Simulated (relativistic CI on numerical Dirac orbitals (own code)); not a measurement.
# Line list: Electric-dipole lines, Bh LXX

Computed by Dirac-Coulomb-Breit CI, KLI orbitals optimised for each configuration, model QED, unscaled Slater integrals (own radial code, finite nucleus).

Configuration list (outside the closed core [Ar] 3d10): 4s²4p⁶4d², 4s²4p⁶4d4f, 4s²4p⁵4d³, 4s²4p⁵4d²4f, 4s4p⁶4d³, 4s4p⁶4d²4f, 4s²4p⁶4f5s, 4s²4p⁶4d5s, 4s²4p⁶4d5p, 4s²4p⁶4f², 4s²4p⁵4f³, 4s4p⁶4f³, 4s²4p⁶4f5p, 4s²4p⁵4f²5p, 4s4p⁶4f²5p. Double excitations out of closed p, d and f shells are left out; levels of such configurations are missing from the list, as are those of other unlisted configurations, and high levels can miss mixing partners.

| λ vac (nm) | Lower | Upper | A (s⁻¹) | log gf | S velocity/length |
| --- | --- | --- | --- | --- | --- |
| 2.4459 | 4s²4p⁶4d² ³F2 [1] | 4s²4p⁶4d4f ³G°3 [39] | 7.93e+12 | 0.70 | 0.90 |
| 2.4800 | 4s²4p⁶4d² ³F3 [3] | 4s²4p⁶4d4f ³F°3 [80] | 4.15e+12 | 0.43 | 0.87 |
| 2.4851 | 4s²4p⁶4d² ³F3 [3] | 4s²4p⁶4d4f ³G°4 [79] | 3.82e+12 | 0.50 | 0.91 |
| 2.4879 | 4s²4p⁶4d² ³P0 [2] | 4s²4p⁶4d4f ³D°1 [41] | 6.57e+12 | 0.26 | 0.89 |
| 2.4944 | 4s²4p⁶4d² ³P2 [4] | 4s²4p⁶4d4f ³D°2 [81] | 5.00e+12 | 0.37 | 0.88 |
| 2.5139 | 4s²4p⁶4d² ³P2 [4] | 4s²4p⁶4d4f ³F°3 [80] | 3.39e+12 | 0.35 | 0.88 |
| 2.5339 | 4s²4p⁶4d² ¹G4 [6] | 4s²4p⁶4d4f ³G°4 [79] | 3.66e+12 | 0.50 | 0.82 |
| 2.5395 | 4s²4p⁶4d² ¹G4 [6] | 4s²4p⁶4d4f ¹H°5 [78] | 5.11e+12 | 0.74 | 0.94 |
| 2.5470 | 4s²4p⁶4d² ³F2 [1] | 4s²4p⁶4d4f ³F°2 [37] | 5.40e+12 | 0.42 | 0.87 |
| 2.5682 | 4s²4p⁵4d³ ³H°6 [21] | 4s²4p⁵4d²4f ³I7 [196] | 3.78e+12 | 0.75 | 0.92 |
| 2.5718 | 4s²4p⁵4d³ ³F°3 [13] | 4s²4p⁵4d²4f ³G4 [122] | 3.74e+12 | 0.52 | 0.97 |
| 2.5837 | 4s²4p⁵4d³ ³G°5 [19] | 4s²4p⁵4d²4f ³I6 [193] | 3.01e+12 | 0.59 | 0.92 |
| 2.6539 | 4s²4p⁶4d² ³F4 [7] | 4s²4p⁵4d³ ³D°3 [100] | 4.44e+12 | 0.52 | 0.84 |
| 2.6659 | 4s²4p⁶4d² ¹G4 [6] | 4s²4p⁵4d³ ¹F°3 [77] | 4.60e+12 | 0.54 | 0.86 |
| 2.6662 | 4s²4p⁶4d² ³F3 [3] | 4s²4p⁵4d³ ³D°2 [75] | 3.71e+12 | 0.30 | 0.83 |
| 2.6948 | 4s²4p⁶4d² ³F4 [7] | 4s²4p⁵4d³ ³F°4 [98] | 5.26e+12 | 0.71 | 0.80 |
| 2.7034 | 4s²4p⁶4d² ³F2 [1] | 4s²4p⁵4d³ ³D°1 [35] | 3.61e+12 | 0.07 | 0.79 |
| 2.7529 | 4s²4p⁶4d² ¹G4 [6] | 4s²4p⁵4d³ ³F°4 [74] | 2.37e+12 | 0.38 | 0.72 |
| 2.7566 | 4s²4p⁶4d² ³F3 [3] | 4s²4p⁵4d³ ³F°3 [67] | 1.75e+12 | 0.15 | 0.75 |
| 2.8761 | 4s²4p⁶4d² ³F4 [7] | 4s²4p⁵4d³ ³G°5 [93] | 2.29e+12 | 0.49 | 0.88 |

Terms are leading LS components. Brackets give the number of a level in order of energy, since labels repeat. The list gives strong lines, with weight on those to low levels, among the lowest 200 of 1718 levels, so that lines to higher ones, which can be the strongest, are missing. Levels whose partners in the same complex of configurations lie outside the list can be far off, and so can their lines. Rates are taken at the computed energies, electric ones in the length gauge. A velocity-to-length ratio far from 1 marks an uncertain rate.

At this charge energies of transitions that change n are usually good to better than 1 %, and those within a shell (Δn = 0) to a few per cent.

LS names give the leading component of a level, which can be under half, so a name can repeat, a term be missing and a line seem to break the LS rules.

Run time: the run behind this took 1.3 s of wall time on one thread of Arm Neoverse V2. The host was shared, so the time is rough.
